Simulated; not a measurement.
The gradient vanishes at this geometry of C2H9NSi (drawn as CCN[SiH3]) (point group C1).

```xyz
13

C     -1.9790     0.0710     0.1681
C     -0.5926    -0.5604     0.0813
N      0.4700     0.4268     0.2659
Si     2.0667     0.2351    -0.3767
H     -2.0963     0.8593    -0.5888
H     -2.7644    -0.6840     0.0157
H     -2.1419     0.5245     1.1585
H     -0.5216    -1.3927     0.8100
H     -0.4572    -1.0140    -0.9151
H      0.3804     0.9437     1.1386
H      2.8197     1.4888    -0.0667
H      1.9584     0.0285    -1.8554
H      2.8578    -0.9268     0.1645
```
Charge 0, spin multiplicity 1.

Task: Minimum or saddle, according to PBE/def2-TZVP, restricted?

Result: Minimum. Modes (cm⁻¹): 63, 126, 179, 260, 357, 440, 652, 669, 765, 809, 880, 924, 932, 953, 1056, 1091, 1119, 1250, 1323, 1354, 1378, 1437, 1442, 1459, 2099, 2155, 2171, 2890, 2964, 2970, 3032, 3049, 3484.
